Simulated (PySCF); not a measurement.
C₃H₁₃GeNSi.
Cartesian coordinates in Å at the GFN2-xTB level; atoms count from 1:
```xyz
19
C3H13GeNSi angstrom
C     -1.3982   -0.5949    1.0043
C     -0.8060   -0.2044   -0.3464
C     -1.4488    1.0744   -0.8756
N      0.6428   -0.0655   -0.2769
Si     1.5938   -1.3610   -0.9176
Ge     1.4065    1.0588    0.9510
H     -0.9097   -1.4931    1.3773
H     -2.4656   -0.7847    0.9157
H     -1.2417    0.2112    1.7228
H     -1.0218   -1.0099   -1.0597
H     -0.9627    1.3719   -1.8018
H     -1.3440    1.8801   -0.1516
H     -2.5071    0.9136   -1.0671
H      1.0398   -1.6571   -2.2409
H      2.9684   -0.8731   -0.9934
H      1.5418   -2.5762   -0.0878
H      0.5886    2.3057    1.1024
H      2.7642    1.3936    0.4293
H      1.5500    0.4199    2.3085
```

A PySCF run (density fitting, gas phase, GFN2-xTB geometry) gave HOMO -5.36 eV, LUMO -0.49 eV, dipole 0.87 D.

Question: Which of these levels was it?
A. PBE0/pcSseg-1
B. PBE0/cc-pVDZ
C. PBE0/def2-SVPD
D. B3LYP/def2-SVP
E. LDA/def2-SVP

Answer: E. It is LDA/def2-SVP. All candidates on this geometry:

```csv
level and settings,kind,basis functions,SCF cycles,E (Eh),HOMO (eV),LUMO (eV),dipole (D)
"LDA/def2-SVP, damping 0.1 at the start, DIIS from the seventh cycle, energy threshold 1e-06 Eh",LDA,171,23,-2536.9798,-5.36,-0.49,0.87
"B3LYP/def2-SVP, energy threshold 1e-07 Eh, start guess sap",global hybrid,171,16,-2542.9803,-6.35,0.50,0.84
PBE0/def2-SVPD,global hybrid,246,10,-2542.3260,-6.67,0.25,0.87
PBE0/pcSseg-1,global hybrid,198,11,-2542.5406,-6.68,0.47,0.85
"PBE0/cc-pVDZ, start guess sap, fitting basis def2-universal-jkfit",global hybrid,166,17,-2542.7565,-6.53,0.68,0.84
```

The nearest other candidate, by the summed differences of HOMO and LUMO, is B3LYP/def2-SVP: its HOMO differs by -0.99 eV and its LUMO by +0.99 eV. Cycle counts include a coarse-grid stage where the run had one.

Wall time of the runs with 19 atoms in the input: PBE0/pcSseg-1 NMR shielding, 40 s; LDA/def2-SVP indirect spin-spin coupling, 43 s; PBE0/cc-pVDZ NMR shielding, 57 s; B3LYP/def2-SVP indirect spin-spin coupling, 77 s; TDDFT PBE0/def2-SVPD, 91 s. They ran on one thread of Arm Neoverse V1 or Intel Xeon at 2.7 GHz. This isn't a like-for-like benchmark. The hosts were shared with other jobs.
